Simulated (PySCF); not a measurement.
H$_{3}$NSe$_{2}$ (SMILES N[Se][SeH]), singlet, geometry from GFN2-xTB; CASSCF(4,3)/6-31G run with PySCF.

Starting point, a job that works:

Here is a job for PySCF.
```python
from pyscf import gto, scf, mcscf
import numpy

mol = gto.M(
    atom='''
Se    0.44777387    0.67555759    0.61423992
N     2.11799231    0.32882371   -0.05355650
H     2.22080366    0.57567365   -1.03172447
H     2.42204319   -0.62756101    0.09250373
Se   -0.99193772   -0.68766937   -0.58469030
H    -0.96722179   -1.83807801    0.30942890
''',
    basis='6-31g',
    verbose=3,
)

mf = scf.RHF(mol)
mf.kernel()
mc = mcscf.CASSCF(mf, 3, 4)
mc.fix_spin_(ss=0.0)
mc.kernel()
occ = numpy.linalg.eigvalsh(mc.fcisolver.make_rdm1(mc.ci, mc.ncas, mc.nelecas))[::-1]
ss = mc.fcisolver.spin_square(mc.ci, mc.ncas, mc.nelecas)[0]
print('natural occupations', occ.round(4), ' <S^2>', round(ss, 4))
```

It converges to -4855.11379 Eh.

Edit:
```diff
 mf.kernel()
-mc = mcscf.CASSCF(mf, 3, 4)
+mc = mcscf.CASSCF(mf, 70, 4)
 mc.fix_spin_(ss=0.0)
```

Problem. Predict the outcome of the edited job.

Solution. The active space reaches past the basis. The run stops with an error: `AssertionError`.

Edit:
```diff
 mf.kernel()
-mc = mcscf.CASSCF(mf, 3, 4)
+mc = mcscf.CASSCF(mf, 3, 5)
 mc.fix_spin_(ss=0.0)
```

Problem. What does the program do after this edit?

Solution. The active electrons leave an odd number for the core. The run stops with an error: `AssertionError`.
